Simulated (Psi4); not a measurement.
F₂La, charge +3, singlet, geometry from GFN2-xTB of the parent state (such geometries of metal compounds can be far from the true shape) (the multiplicity is a formal guess) (core potentials on La); R2SCAN/def2-TZVP (Psi4).

The Psi4 input:
```
memory 2 GB

molecule {
3 1
  La    0.33966094    0.23556775    0.06908115
  F    -1.54856663    0.24526234   -1.27331975
  F    -0.60261932   -1.73719143    0.83580577
}

set basis def2-tzvp

energy('r2scan')
print_variables()
```

The log (banner, timings and long lists left out):

```
   => Loading Basis Set <=

    Name: DEF2-TZVP
    Role: ORBITAL
    Keyword: BASIS

    !!!  WARNING: ECP capability is in beta. Please check occupations closely.  !!!

         ---------------------------------------------------------
                                   SCF
               by Justin Turney, Rob Parrish, Andy Simmonett
                          and Daniel G. A. Smith
                              RKS Reference
         ---------------------------------------------------------

  ==> Geometry <==

    Molecular point group: c2v
    Full point group: C2v

    Geometry (in Angstrom), charge = 3, multiplicity = 1:

       Center              X                  Y                   Z               Mass
    ------------   -----------------  -----------------  -----------------  -----------------
         LA          -0.000000000000     0.000000000000     0.375063204293   138.906356300000
         F            0.000000000000    -1.522608758234    -1.371132685317    18.998403162730
         F           -0.000000000000     1.522608758234    -1.371132685317    18.998403162730

  Running in c2v symmetry.

  Rotational constants: A =      0.19137  B =      0.18530  C =      0.09414 [cm^-1]
  Rotational constants: A =   5737.11370  B =   5555.17390  C =   2822.33905 [MHz]
  Nuclear repulsion =   59.300650845019746

  Charge       = 3
  Multiplicity = 1
  Electrons    = 26
  Nalpha       = 13
  Nbeta        = 13

  ==> Algorithm <==

  SCF Algorithm Type is DF.
  DIIS enabled.
  MOM disabled.
  Fractional occupation disabled.
  Guess Type is SAD.
  Energy threshold   = 1.00e-06
  Density threshold  = 1.00e-06
  Integral threshold = 1.00e-12

  ==> Primary Basis <==

  Basis Set: DEF2-TZVP
    Blend: DEF2-TZVP
    Number of shells: 36
    Number of basis functions: 102
    Number of Cartesian functions: 118
    Spherical Harmonics?: true
    Max angular momentum: 3

  Core potential: DEF2-TZVP
    Number of shells: 4
    Number of ECP primitives: 10
    Number of ECP core electrons: 46
    Max angular momentum: 3

  ==> DFT Potential <==

   => LibXC <=

    Version 7.1.2
    S. Lehtola, C. Steigemann, M. J. T. Oliveira, and M. A. L. Marques,  SoftwareX 7, 1–5 (2018) (10.1016/j.softx.2017.11.002)

   => Composite Functional: R2SCAN <=

    r2SCAN Meta-GGA XC Functional  (0.1021/acs.jpclett.0c02405)
    J. W. Furness, A. D. Kaplan, J. Ning, J. P. Perdew, J. Sun  J. Phys. Chem. Lett.  11, 8208–8215, 2020

    Deriv               =              1
    GGA                 =           TRUE
    Meta                =           TRUE

    Exchange Hybrid     =          FALSE
    MP2 Hybrid          =          FALSE

   => Exchange Functionals <=

    1.0000   XC_MGGA_X_R2SCAN

   => Correlation Functionals <=

    1.0000   XC_MGGA_C_R2SCAN

   => LibXC Density Thresholds  <==

    XC_MGGA_C_R2SCAN:  1.00E-15
    XC_MGGA_X_R2SCAN:  1.00E-11

   => Molecular Quadrature <=

    Radial Scheme          =       TREUTLER
    Pruning Scheme         =           NONE
    Nuclear Scheme         =       TREUTLER

    Blocking Scheme        =         OCTREE
    BS radius alpha        =              1
    Pruning alpha          =              1
    Radial Points          =             75
    Spherical Points       =            302
    Total Points           =          65589
    Total Blocks           =            573
    Max Points             =            256
    Max Functions          =            100
    Weights Tolerance      =       1.00E-15

   => Loading Basis Set <=

    Name: (DEF2-TZVP AUX)
    Role: JKFIT
    Keyword: DF_BASIS_SCF

  ==> Integral Setup <==

  SCF_SUBTYPE=INCORE selected. In-core MEM_DF algorithm will be used.
  Using in-core AOs.

  ==> MemDFJK: Density-Fitted J/K Matrices <==

    J tasked:                   Yes
    K tasked:                    No
    wK tasked:                   No
    Algorithm:                 Core
    Schwarz Cutoff:           1E-12
    Mask sparsity (%):       5.0173
[...]
    DOCC [     6,    1,    2,    4 ]
    NA   [     6,    1,    2,    4 ]
    NB   [     6,    1,    2,    4 ]

   @DF-RKS iter  82:  -229.55927367084652    1.68723e-03   2.82554e-03 ADIIS/DIIS
   @DF-RKS iter  83:  -229.57378911136638   -1.45154e-02   2.11459e-03 ADIIS/DIIS
    Occupation by irrep:
             A1    A2    B1    B2
    DOCC [     6,    0,    2,    5 ]
    NA   [     6,    0,    2,    5 ]
    NB   [     6,    0,    2,    5 ]

   @DF-RKS iter  84:  -229.57544694717956   -1.65784e-03   1.34714e-03 ADIIS/DIIS
   @DF-RKS iter  85:  -229.55876406633880    1.66829e-02   2.96415e-03 ADIIS/DIIS
   @DF-RKS iter  86:  -229.55871203780060    5.20285e-05   2.97796e-03 ADIIS/DIIS
   @DF-RKS iter  87:  -229.55785544688973    8.56591e-04   3.19643e-03 ADIIS/DIIS
   @DF-RKS iter  88:  -229.55686102472430    9.94422e-04   3.43298e-03 ADIIS/DIIS
    Occupation by irrep:
             A1    A2    B1    B2
    DOCC [     6,    1,    2,    4 ]
    NA   [     6,    1,    2,    4 ]
    NB   [     6,    1,    2,    4 ]

   @DF-RKS iter  89:  -229.56003141224079   -3.17039e-03   2.60553e-03 ADIIS/DIIS
    Occupation by irrep:
             A1    A2    B1    B2
    DOCC [     6,    0,    2,    5 ]
    NA   [     6,    0,    2,    5 ]
    NB   [     6,    0,    2,    5 ]

   @DF-RKS iter  90:  -229.57605758741724   -1.60262e-02   9.15950e-04 ADIIS/DIIS
   @DF-RKS iter  91:  -229.55895214240456    1.71054e-02   2.91333e-03 ADIIS/DIIS
   @DF-RKS iter  92:  -229.55932227601991   -3.70134e-04   2.81115e-03 ADIIS/DIIS
    Occupation by irrep:
             A1    A2    B1    B2
    DOCC [     6,    1,    2,    4 ]
    NA   [     6,    1,    2,    4 ]
    NB   [     6,    1,    2,    4 ]

   @DF-RKS iter  93:  -229.55830316020342    1.01912e-03   3.08356e-03 ADIIS/DIIS
   @DF-RKS iter  94:  -229.57358242829281   -1.52793e-02   2.19126e-03 ADIIS/DIIS
    Occupation by irrep:
             A1    A2    B1    B2
    DOCC [     6,    0,    2,    5 ]
    NA   [     6,    0,    2,    5 ]
    NB   [     6,    0,    2,    5 ]

   @DF-RKS iter  95:  -229.57486597359568   -1.28355e-03   1.65678e-03 ADIIS/DIIS
   @DF-RKS iter  96:  -229.55799069032673    1.68753e-02   3.16260e-03 ADIIS/DIIS
   @DF-RKS iter  97:  -229.55744829358869    5.42397e-04   3.29508e-03 ADIIS/DIIS
   @DF-RKS iter  98:  -229.55706788342030    3.80410e-04   3.38485e-03 ADIIS/DIIS
   @DF-RKS iter  99:  -229.55765401739851   -5.86134e-04   3.24548e-03 ADIIS/DIIS
   @DF-RKS iter 100:  -229.55796825909326   -3.14242e-04   3.16831e-03 ADIIS/DIIS

PsiException: Could not converge SCF iterations in 100 iterations.

  Failed to converge.

Traceback (most recent call last):
  File "psi4", line 375, in <module>
  File "<string>", line 23, in <module>
  File "site-packages/psi4/driver/driver.py", line 533, in energy
  File "site-packages/psi4/driver/procrouting/proc.py", line 2760, in run_scf
  File "site-packages/psi4/driver/procrouting/proc.py", line 2047, in scf_helper
  File "site-packages/psi4/driver/procrouting/scf_proc/scf_iterator.py", line 93, in scf_compute_energy
  File "site-packages/psi4/driver/procrouting/scf_proc/scf_iterator.py", line 86, in scf_compute_energy
  File "site-packages/psi4/driver/procrouting/scf_proc/scf_iterator.py", line 609, in scf_iterate

psi4.driver.p4util.exceptions.SCFConvergenceError: Could not converge SCF iterations in 100 iterations.

Printing out the relevant lines from the Psithon --> Python processed input file:
      F    -1.54856663    0.24526234   -1.27331975
      F    -0.60261932   -1.73719143    0.83580577
    """)
    core.IO.set_default_namespace("")
    core.set_global_option("BASIS", "def2-tzvp")
--> energy('r2scan')
    print_variables()

!-------------------------------------------------------!
!                                                       !
!  Could not converge SCF iterations in 100 iterations. !
!                                                       !
!-------------------------------------------------------!
```

The run did not converge; its last values are not results.
